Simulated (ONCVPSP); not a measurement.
**PBEsol ONCV dataset for curium (Cm), fully relativistic all-electron reference.**

- Element: Cm
- Generator: ONCVPSP 4.0.1
- Type: optimised norm-conserving Vanderbilt (ONCV)
- Functional: PBEsol
- Relativity: fully relativistic
- Frozen core: [Xe] 4f14 5d10
- Valence charge: 18
- Reference configuration: 5f7 6s2 6p6 6d1 7s1.75 7p0.25
- Partial waves: 6s+7s: rc 2.35 bohr, ncon 4, nbas 8, qcut 5.1 1/bohr, 2 projectors; 6p+7p: rc 2.60 bohr, ncon 4, nbas 9, qcut 6.3 1/bohr, 3 projectors, debl 1 Ha; 6d: rc 2.45 bohr, ncon 3, nbas 6, qcut 3.5 1/bohr, 2 projectors, debl 0.8 Ha; 5f: rc 1.65 bohr, ncon 3, nbas 8, qcut 8.4 1/bohr, 2 projectors, debl 1.2 Ha
- Local potential: polynomial inside 1.50 bohr (lpopt 3, dvloc0 2 Ha)
- Core correction: Teter function, fcfact 4.5, rcfact 1.25

Open shells are filled in proportion to 2j + 1.

All-electron outer shells of the reference configuration (PBEsol, scalar-relativistic, ld1.x):

```csv
shell,level (eV),outermost node (bohr),outermost maximum (bohr)
5p,-247.80,0.38,0.65
5d,-121.39,0.40,0.73
6s,-56.53,0.72,1.23
6p,-26.39,0.82,1.49
5f,-7.22,0.40,0.91
7s,-4.82,1.60,3.23
6d,-2.35,0.98,2.25
7p,-1.28,2.06,4.70
```

Calculated quality:

| Item | Value |
| --- | --- |
| Cutoffs needed | 34 Ha and 89 Ha (the cutoffs (Ha) at which the residual kinetic energy of the hardest occupied pseudo-wave falls to 1 and 0.1 mHa per electron) |
| Ghost test | no bound ghost flagged; GHOST(+) flagged for s at 101.6 eV, p3/2 at 228.2 eV |
| Configuration tests | 2 of 4 tests not solved or not reliable |
| rms error of d²Exc/dni dnj | 5.33 mHa without and 3.15 mHa with the model core |

Generation and tests took about 11 s on one core of a shared server CPU.
